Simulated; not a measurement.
Reactions of H3NS2Si (`N[SiH]1SS1`).

Program: an electronic-structure code. Geometries: PBE0-D4/def2-TZVP. ΔE: electronic, gas phase. CCSD(T)/CBS is the MP2 limit (def2-TZVPP, def2-QZVPP) plus CCSD(T) − MP2 in def2-TZVPP, frozen cores. This one scheme is used for every species, atoms too. DFT in def2-TZVPP. Open shells (•) are unrestricted, without spin–orbit coupling. Spin–orbit coupling would lower the free atoms: a little for S, Si. One conformer a species, not always the lowest.

```csv
reaction,revPBE-D4 (kJ/mol),HF/CBS(def2) (kJ/mol),CCSD(T)/CBS(def2) (kJ/mol)
`N[SiH]1SS1` + H₂ → `[SiH2]1SS1` + NH₃,53,39,50
`N[SiH]1SS1` + `BO` → `OB[SiH]1SS1` + NH₃,60,97,76
`N[SiH]1SS1` + CH₄ → `C[SiH]1SS1` + NH₃,59,74,64
`N[SiH]1SS1` → 3 H• + N• + 2 S• + Si•,2274,1484,2281
```

Largest T1 diagnostic: 0.015, for `OB[SiH]1SS1`.

Wall-clock times of runs on species here: MP2/def2-QZVPP single point (3 runs), 17 to 24 s each. They ran on 2 threads of Arm Neoverse V2. Shared hosts; development build.
